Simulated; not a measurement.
Species: Mg11+. Configuration: 1s0.75 2s0.25 (fractional occupations, a model configuration). Calculated with a radial shooting solver on a logarithmic mesh with Libxc functionals: scalar-relativistic Kohn-Sham, PBEsol, spin-polarised, spherical densities, finite nucleus; open shells are filled with parallel spins first; Fermi nuclear charge, rms radius 3.057 fm.

Unscreened Slater integrals over Kohn-Sham orbitals (eV). They are taken over the spin-up orbitals. Empty in this configuration: 2p.

integral,value
"F0(2s,2s)",48.243
"F0(2s,1s)",67.344
"G0(2s,1s)",6.8635
"F0(2s,2p)",51.795
"G1(2s,2p)",28.549
"F0(1s,1s)",205.01
"F0(1s,2p)",77.347
"G1(1s,2p)",15.605
"F0(2p,2p)",57.618
"F2(2p,2p)",27.782

Run time: the calculation behind this took 0.07 s on one thread (processor not recorded).
